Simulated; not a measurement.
C3H6ClNSi, SMILES `C=C/C(Cl)=N/[SiH3]`. Charge 0, multiplicity 1. The structure was optimised at the PBE0-D4/def2-TZVP level. It is one conformer, not always the lowest.

```xyz
12

C    -2.595   -0.485   -0.416
C    -1.582    0.317   -0.111
C    -0.172   -0.061   -0.033
Cl    0.157   -1.789   -0.394
N     0.738    0.735    0.256
Si    2.450    0.438    0.387
H    -2.444   -1.534   -0.640
H    -3.608   -0.104   -0.446
H    -1.741    1.367    0.113
H     2.716   -0.571    1.445
H     3.092    1.721    0.753
H     2.990   -0.034   -0.914
```

Task: What is the dipole moment at B3LYP/def2-TZVPP? (An estimate is asked.)

Result: the program gave: 1.52 D, with components (-1.50, 0.14, -0.14) D in this frame, pointing from negative to positive charge.

Task: And with PBE, r2SCAN, ωB97M-V? (Best estimate.)

Result: Computed: PBE 1.46 D, r2SCAN 1.59 D, ωB97M-V 1.52 D.

Task: Give the Mulliken charges with B3LYP, PBE, r2SCAN in def2-TZVPP. (Estimate.)

Result: Computed: 
| atom | B3LYP | PBE | r2SCAN |
| --- | --- | --- | --- |
| C1 | -0.15 | -0.13 | -0.10 |
| C2 | -0.14 | -0.13 | -0.15 |
| C3 | 0.14 | 0.11 | 0.22 |
| Cl4 | -0.15 | -0.14 | -0.16 |
| N5 | -0.24 | -0.18 | -0.31 |
| Si6 | 0.37 | 0.29 | 0.39 |
| H7 | 0.11 | 0.09 | 0.10 |
| H8 | 0.12 | 0.11 | 0.10 |
| H9 | 0.13 | 0.12 | 0.10 |
| H10 | -0.06 | -0.04 | -0.06 |
| H11 | -0.06 | -0.05 | -0.07 |
| H12 | -0.06 | -0.04 | -0.06 |

B3LYP here is the variant with VWN-RPA as its local correlation; programs differ in this.

Wall-clock times of runs on this molecule (12 atoms): PBE0-D4/def2-TZVPP single point, 4.7 s; B97M-V/def2-TZVPP single point, 14 s; wB97M-V/def2-TZVPP single point, 17 s; PBE0-D4/def2-TZVP relaxation, 69 s; PBE0-D4/def2-TZVP vibrational analysis, 4.5 min. They ran on 4 threads of Arm Neoverse V1. The hosts were shared, and the program was a development build.
